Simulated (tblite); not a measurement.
Input of a run (GFN2-xTB geometry optimisation, gas phase (tblite 0.8.0)), started from a force field or distance geometry:
```
{"job": {"kind": "relax", "xc": "GFN2-xTB", "basis": "xTB"}, "charge": 0, "multiplicity": 1}
C     -0.848400    -0.981900    -1.171800
P     -0.822200     0.186700     0.197000
C     -1.801400     1.648700    -0.033500
N     -1.433200    -0.577700     1.443200
N      0.841300     0.486700     0.612600
Si     1.452700    -0.968800     1.466400
Si     1.905700     0.716600    -0.806400
H     -0.395200    -1.944100    -0.844500
H     -0.299400    -0.554400    -2.034300
H     -1.871900    -1.220100    -1.524300
H     -1.708500     2.070600    -1.059200
H     -1.475300     2.414600     0.708500
H     -2.885000     1.414600     0.202700
H     -2.376700    -0.999500     1.359300
H      1.689100    -1.991900     0.440100
H      2.752200    -0.660700     2.100500
H      0.428500    -1.334000     2.431300
H      1.776300    -0.356000    -1.807600
H      1.772600     2.036400    -1.408300
H      3.293700     0.624700    -0.274600
```

Output (eV, eV/Å):
```
step      E/eV     max force
  0    -619.11551    4.486
  1    -619.45645    2.296
  2    -619.56751    1.294
  3    -619.66484    1.015
  4    -619.73840    0.639
  5    -619.76665    0.469
  6    -619.79874    0.403
  7    -619.84426    0.779
  8    -619.92065    1.062
  9    -620.00770    0.860
 10    -620.08070    0.559
 11    -620.13538    0.511
 12    -620.17487    0.455
 13    -620.20859    0.447
 14    -620.24104    0.365
 15    -620.26793    0.373
 16    -620.28893    0.362
 17    -620.30388    0.226
 18    -620.31548    0.215
 19    -620.32700    0.236
 20    -620.33980    0.229
 21    -620.34932    0.202
 22    -620.35464    0.179
 23    -620.35863    0.179
 24    -620.36287    0.184
 25    -620.36873    0.159
 26    -620.37290    0.128
 27    -620.37521    0.091
 28    -620.37687    0.086
 29    -620.37877    0.104
 30    -620.38059    0.081
 31    -620.38179    0.075
 32    -620.38257    0.072
 33    -620.38336    0.064
 34    -620.38428    0.075
 35    -620.38518    0.071
 36    -620.38599    0.071
 37    -620.38690    0.073
 38    -620.38806    0.090
 39    -620.38927    0.075
 40    -620.39014    0.066
 41    -620.39073    0.051
 42    -620.39139    0.086
 43    -620.39243    0.118
 44    -620.39386    0.120
 45    -620.39523    0.092
 46    -620.39621    0.076
 47    -620.39709    0.064
 48    -620.39827    0.097
 49    -620.39970    0.106
 50    -620.40095    0.069
 51    -620.40179    0.064
 52    -620.40243    0.054
 53    -620.40318    0.067
 54    -620.40422    0.122
 55    -620.40553    0.094
 56    -620.40735    0.103
 57    -620.41040    0.148
 58    -620.41370    0.180
 59    -620.41740    0.136
 60    -620.41986    0.154
 61    -620.42349    0.159
 62    -620.42568    0.108
 63    -620.42862    0.128
 64    -620.43304    0.173
 65    -620.43947    0.213
 66    -620.44542    0.182
 67    -620.44845    0.166
 68    -620.45289    0.195
 69    -620.45496    0.152
 70    -620.45870    0.096
 71    -620.45954    0.072
 72    -620.46049    0.072
 73    -620.46107    0.075
 74    -620.46193    0.081
 75    -620.46281    0.084
 76    -620.46352    0.078
 77    -620.46392    0.057
 78    -620.46414    0.030
 79    -620.46431    0.039
 80    -620.46452    0.060
 81    -620.46478    0.064
 82    -620.46501    0.045
 83    -620.46516    0.025
 84    -620.46528    0.027
 85    -620.46540    0.036
 86    -620.46556    0.041
 87    -620.46575    0.032
 88    -620.46591    0.027
 89    -620.46602    0.019
 90    -620.46610    0.020
 91    -620.46620    0.027
 92    -620.46637    0.040
 93    -620.46662    0.043
 94    -620.46687    0.030
 95    -620.46704    0.028
 96    -620.46714    0.027
 97    -620.46725    0.028
 98    -620.46747    0.034
 99    -620.46784    0.041
100    -620.46832    0.048
101    -620.46879    0.044
102    -620.46917    0.050
103    -620.46951    0.052
104    -620.46984    0.039
105    -620.47011    0.035
106    -620.47029    0.024
107    -620.47043    0.025
108    -620.47059    0.027
109    -620.47080    0.040
110    -620.47104    0.039
111    -620.47128    0.040
112    -620.47153    0.031
113    -620.47174    0.029
114    -620.47190    0.027
115    -620.47207    0.039
116    -620.47228    0.048
117    -620.47258    0.046
118    -620.47291    0.050
119    -620.47314    0.034
120    -620.47325    0.043
121    -620.47336    0.024
122    -620.47348    0.025
123    -620.47378    0.040
124    -620.47401    0.046
125    -620.47436    0.043
126    -620.47461    0.034
127    -620.47491    0.037
128    -620.47528    0.045
129    -620.47566    0.041
130    -620.47595    0.031
131    -620.47613    0.024
132    -620.47624    0.029
133    -620.47635    0.026
134    -620.47647    0.021
135    -620.47663    0.028
136    -620.47684    0.052
137    -620.47716    0.071
138    -620.47760    0.072
139    -620.47817    0.046
140    -620.47864    0.039
141    -620.47892    0.039
142    -620.47913    0.041
143    -620.47943    0.031
144    -620.47970    0.031
145    -620.48000    0.036
146    -620.48039    0.049
147    -620.48086    0.047
148    -620.48128    0.042
149    -620.48159    0.043
150    -620.48184    0.034
151    -620.48212    0.036
152    -620.48239    0.043
153    -620.48263    0.029
154    -620.48285    0.025
155    -620.48305    0.030
156    -620.48324    0.036
157    -620.48339    0.032
158    -620.48347    0.021
159    -620.48352    0.016
160    -620.48355    0.013
161    -620.48357    0.013
162    -620.48359    0.010
```

**Question.** Summarise the run.

**Answer.** The energy falls by 31.5 kcal/mol over 162 L-BFGS steps, the largest force on an atom goes from 4.49 to 0.010 eV/Å, and the atoms move by 0.682 Å rms after alignment. Among the bonds, P2–C3 and P2–N5 change most and about equally (-0.076 to +0.076 Å). Bonds longer at the end by more than 0.005 Å: 3 of 19; shorter: 14. Among the angles that change most is Si6–N5–Si7, from 106.2° to 126.8°. Among the dihedrals that turn most is Si7–N5–Si6–H17, from -167° to 127°. The energy never rose by more than 1e-5 eV on the way. The first step brought 25 % of the lowering.

**Question.** What are the final bond lengths?

**Answer.** C1–P2 1.849 Å, P2–C3 1.851 Å, P2=N4 1.557 Å, P2–N5 1.664 Å, N5–Si6 1.762 Å, N5–Si7 1.736 Å, C1–H8 1.090 Å, C1–H9 1.087 Å, C1–H10 1.091 Å, C3–H11 1.086 Å, C3–H12 1.090 Å, C3–H13 1.090 Å, N4–H14 1.009 Å, Si6–H15 1.456 Å, Si6–H16 1.467 Å, Si6–H17 1.457 Å, Si7–H18 1.469 Å, Si7–H19 1.467 Å, Si7–H20 1.457 Å. Numbering counts from 1 in the input's order; the species is `CP(C)(=N)N([SiH3])[SiH3]`.

Hardware: one thread, Arm Neoverse V2 (aarch64), shared host. Cost: 1.2 s of wall time.

Its GFN2-xTB frequencies are all real (lowest 38 cm⁻¹). The numbers are those of one conformer.

These are computed values.
